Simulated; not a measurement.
Total energies of Ru(C5H4Me)(CO)2(CN) (C9H7NO2Ru) from the program at PBE-D4/def2-TZVP, gas phase (1 Eh = 27.2114 eV = 2625.5 kJ/mol). The reference geometry is relaxed at r2SCAN-D4/def2-SVP.

```tsv
state	geometry	energy (Eh)
charge 0 singlet	reference	-647.01418
charge 1 doublet	reference	-646.69949
charge -1 doublet	reference	-647.01764
charge 0 triplet	relaxed at r2SCAN-D4/def2-SVP	-646.92480
free Ru atom (quintet)	–	-94.81719
free C atom (triplet)	–	-37.79597
free H atom (doublet)	–	-0.49962
free O atom (triplet)	–	-75.00967
free N atom (quartet)	–	-54.53214
```

In the def2 sets Ru takes a core potential; there is no spin–orbit coupling.

Problem. Work out the vertical ionisation energy to the doublet.

Solution. E(charge 1 doublet) − E(charge 0 singlet) = -646.69949 − (-647.01418) = 0.31469 Eh = 8.56 eV. For comparison, −ε of the highest occupied level is 6.06 eV at this level, 2.50 eV less.

Problem. Work out the vertical electron affinity, to the doublet.

Solution. E(charge 0 singlet) − E(charge -1 doublet) = -647.01418 − (-647.01764) = 0.00346 Eh = 0.09 eV; so near zero that its sign isn't settled. The basis lacks diffuse functions, which makes affinities too small.

Problem. Give the fundamental gap IE − EA, the Mulliken electronegativity (IE + EA)/2 and the hardness (IE − EA)/2.

Solution. From the values in Eh: IE − EA = 0.31469 − 0.00346 = 0.31123 Eh = 8.47 eV; (IE + EA)/2 = 4.33 eV; (IE − EA)/2 = 4.23 eV. The HOMO–LUMO gap of the same run is 3.67 eV, 4.80 eV smaller than the fundamental gap.

Problem. Which of the charge 0 states is lowest, and how far above it are the others?

Solution. The singlet. triplet: -646.92480 − (-647.01418) = 0.08938 Eh = 234.7 kJ/mol. A quintet, which d6 allows, wasn't run and may lie lower.

Problem. What is the binding energy per atom against free atoms?

Solution. Atoms: 1 × (-94.81719) + 9 × (-37.79597) + 7 × (-0.49962) + 2 × (-75.00967) + 1 × (-54.53214) = -643.02974 Eh. Binding: -643.02974 − (-647.01418) = 3.98444 Eh = 108.42 eV, or 5.42 eV for each of 20 atoms (no zero-point energy, no counterpoise term).

At PBE-D4/def2-TZVP the highest occupied level of the charge -1 doublet lies above zero (up to 2.23 eV). Energy differences put its binding near zero (0.09 eV; vertical, to the charge 0 singlet, at PBE-D4/def2-TZVP), which leaves it undecided.

Time and hardware: 4 timed runs behind this (PBE-D4/def2-TZVP single point; inputs of 20 atoms) took 16 to 35 s of wall time each, on 4 threads of Arm Neoverse V2. Launch command: `dft run in.yaml --threads 4 --pin off --events-out ev --progress --plain --max-ram 6963MiB`. The hosts were shared with other jobs. The program was a development build.
